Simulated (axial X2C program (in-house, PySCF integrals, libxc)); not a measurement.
Excited states of CnBr⁺ by EOM-EE-CCSD

Calculated with an in-house all-electron X2C program for linear molecules (integrals from PySCF): two-component X2C with atomic mean-field Coulomb and Gaunt terms, Gaussian nuclei, basis Cn dyall-acv3z, Br dyall-acv3z with contracted cores.

R = 2.347 Å (near the PBE0 minimum at charge 1 of the determinant lowest at the starting distance; the state shown can have its own minimum elsewhere).

Hartree–Fock spinors of CnBr⁺ (one of each Kramers pair; a window near the gap, which can cut inner shells):

| ω | occupied | ε (eV) | character |
| --- | --- | --- | --- |
| 1/2 | yes | -21.97 | 46% Cn d, 36% Br p, 9% Cn s |
| 3/2 | yes | -21.56 | 88% Cn d, 10% Br p |
| 5/2 | yes | -20.60 | 100% Cn d |
| 1/2 | yes | -20.55 | 47% Cn s, 34% Cn d, 15% Br p |
| 1/2 | yes | -18.15 | 77% Br p, 11% Cn d, 5% Cn p |
| 3/2 | yes | -17.66 | 76% Br p, 15% Cn d, 4% Cn f |
| 1/2 | no | -8.37 | 31% Br p, 31% Cn p, 17% Cn s |
| 1/2 | no | -4.45 | 70% Cn p, 13% Br d, 9% Br p |
| 3/2 | no | -3.04 | 79% Cn p, 8% Br d, 7% Br p |
| 1/2 | no | -2.38 | 46% Cn p, 41% Cn s, 6% Br p |
| 1/2 | no | -2.31 | 44% Cn s, 27% Cn p, 13% Br s |
| 1/2 | no | -1.66 | 88% Cn p, 9% Br p, 2% Br d |

Vertical excitation energies from the closed-shell determinant state of CnBr⁺:

```json
{"Ω": "2", "excitation (eV)": "0.728", "cm⁻¹": "5873", "hole of the leading pair": "73% Br pπ, 17% Cn dπ", "particle of the leading pair": "38% Br pσ, 19% Cn pσ, 18% Cn sσ", "weight of the pair (for Ω = 0 its time-reversed partner can hold as much again)": "0.94", "singles weight": "0.94"}
{"Ω": "1", "excitation (eV)": "0.881", "cm⁻¹": "7104", "hole of the leading pair": "73% Br pπ, 17% Cn dπ", "particle of the leading pair": "38% Br pσ, 19% Cn pσ, 18% Cn sσ", "weight of the pair (for Ω = 0 its time-reversed partner can hold as much again)": "0.75", "singles weight": "0.94"}
{"Ω": "0⁻", "excitation (eV)": "1.215", "cm⁻¹": "9802", "hole of the leading pair": "75% Br pπ, 12% Cn dπ", "particle of the leading pair": "38% Br pσ, 18% Cn pσ, 18% Cn sσ", "weight of the pair (for Ω = 0 its time-reversed partner can hold as much again)": "0.47", "singles weight": "0.94"}
{"Ω": "0⁺", "excitation (eV)": "1.264", "cm⁻¹": "10193", "hole of the leading pair": "76% Br pπ, 12% Cn dπ", "particle of the leading pair": "39% Br pσ, 18% Cn pσ, 18% Cn sσ", "weight of the pair (for Ω = 0 its time-reversed partner can hold as much again)": "0.47", "singles weight": "0.94"}
{"Ω": "1", "excitation (eV)": "1.702", "cm⁻¹": "13727", "hole of the leading pair": "75% Br pπ, 12% Cn dπ", "particle of the leading pair": "37% Br pσ, 20% Cn pσ, 18% Cn sσ", "weight of the pair (for Ω = 0 its time-reversed partner can hold as much again)": "0.75", "singles weight": "0.93"}
{"Ω": "2", "excitation (eV)": "3.469", "cm⁻¹": "27976", "hole of the leading pair": "100% Cn dδ", "particle of the leading pair": "31% Br pσ, 26% Cn pσ, 17% Cn sσ", "weight of the pair (for Ω = 0 its time-reversed partner can hold as much again)": "0.94", "singles weight": "0.94"}
{"Ω": "3", "excitation (eV)": "3.476", "cm⁻¹": "28035", "hole of the leading pair": "100% Cn dδ", "particle of the leading pair": "31% Br pσ, 26% Cn pσ, 17% Cn sσ", "weight of the pair (for Ω = 0 its time-reversed partner can hold as much again)": "0.94", "singles weight": "0.94"}
```

This point took 110 s on 1 thread of Arm Neoverse N1, with other jobs on the host.

Reference electrons by ω block (each with its −ω partner): 1/2: 40, 3/2: 22, 5/2: 9, 7/2: 2. 18 electrons of CnBr⁺ correlated (inner shells frozen), 88 natural virtual spinors (a truncated set); levels can be off by some tenths of an eV. Roots sought by Ω: (0: 5, 1: 4, 2: 3, 3: 1); the list ends where they run out and leaves out roots under 60 % singles weight. The solver can skip a root, and states that need a further excitation, which the method places far too high, are missing though they may lie low or lowest. T1 of the reference 0.023 (Lee–Taylor). Number of frozen shells: Cn 6 s, 5 p, 3 d, 2 f; Br 3 s, 2 p, 1 d.
